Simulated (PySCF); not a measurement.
Values are calculated unless marked as measured or tabulated.
**CH5Cl2GeOSi**

CH5Cl2GeOSi is a small molecule (built as: Ge site whose three back bonds go to OSiH3, Cl, Cl; end group CH2), neutral, doublet. The structure, one conformer, was relaxed in the gas phase by PBE0-D3(BJ)/def2-SVP. No frequency run checks that it is a minimum.

SMILES: [CH2][Ge]([Cl])([Cl])[O][SiH3]

Coordinates in Å:
```
Ge1     0.905   -0.392    0.238
O2     -0.537    0.465   -0.255
Si3    -2.183    0.255   -0.038
Cl4     0.728   -2.439   -0.397
Cl5     0.972   -0.436    2.385
C6      2.421    0.462   -0.510
H7     -2.856    1.405   -0.702
H8     -2.516    0.238    1.417
H9     -2.630   -1.025   -0.661
H10     3.435    0.108   -0.306
H11     2.292    1.330   -1.163
```

EPR values by unrestricted B3LYP, IGLO-III on C Cl O Si, def2-TZVP-core on Ge, pcH-1 on H (-core: s and p functions uncontracted, three tight s functions added).

(1) Predict g and the largest hyperfine couplings. Where does the spin sit?

(2) How do the isotropic couplings move with BHandHLYP?

Answers

(1) g = 1.9974, 2.0030, 2.0037. The spin sits on C6 (107 %, bonded to 1 Ge + 2 H) by Mulliken populations.
| atom | isotope | isotropic (MHz) | dipolar, principal values (MHz) |
| --- | --- | --- | --- |
| C6 | 13C | 85.5 | -77.9, -76.3, 154.2 |
| H11 | 1H | -61.1 | -37.2, -1.5, 38.7 |
| H10 | 1H | -61.1 | -37.2, -1.7, 38.9 |
| Ge1 | 73Ge | 29.9 | -2.2, 0.2, 1.9 |
| Cl4 | 35Cl | 5.0 | -4.8, -4.4, 9.2 |
| Cl5 | 35Cl | 4.6 | -4.5, -4.1, 8.6 |

(2) C6 85.5 to 108.8 MHz, H11 -61.1 to -71.0 MHz, H10 -61.1 to -70.6 MHz, Ge1 29.9 to 35.0 MHz.

Hyperfine couplings lack scalar relativity, which matters from Cu on.

Of two timed runs behind this (inputs of 11 atoms), the shorter took 4.6 min of wall time and the longer 4.9 min, on one thread of Arm Neoverse V1. The hosts were shared with other jobs.
